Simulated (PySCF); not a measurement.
Electrostatic solvation of a mixed set.

Level: PBE0/pcSseg-1 in PySCF, non-relativistic, each on one gas-phase PBE0-D3(BJ)/def2-SVP geometry that isn't relaxed in the solvent. The solvent is an IEF-PCM continuum (Bondi radii, 1.10 Å for H, scaled by 1.2). Specific hydrogen bonds and non-electrostatic terms are outside this model.

Question: Order them by E(solvent) − E(gas) in chloroform (ε = 4.711), most negative first (kcal/mol).
A. `[C-]#[N+][ZnH]`
B. `C#Cc1oc2ccccc2p1`
C. `[H]/N=C/[SiH3]`

Answer: A (-13.7), B (-3.4), C (-2.9).

| SMILES | charge | ΔE (kcal/mol) | polarisation term (kcal/mol) | HOMO shift (eV) | dipole gas (D) | dipole solvent (D) | atoms |
| --- | --- | --- | --- | --- | --- | --- | --- |
| [C-]#[N+][ZnH] | 0 | -13.7 | -16.1 | -0.13 | 3.67 | 4.32 | 4 |
| C#Cc1oc2ccccc2p1 | 0 | -3.4 | -3.7 | -0.04 | 1.00 | 1.31 | 16 |
| [H]/N=C/[SiH3] | 0 | -2.9 | -3.2 | +0.02 | 1.84 | 2.26 | 8 |

The polarisation term is half the interaction of the solute with the induced surface charges.

Timing: 6 timed runs behind this (PBE0/pcSseg-1 NMR shielding; inputs of 4 to 16 atoms) needed 4 s to 2.3 min of wall time each (median 9.6 s), on one thread of various Arm Neoverse and Intel Xeon processors. The hosts were shared with other jobs, which can slow a run.
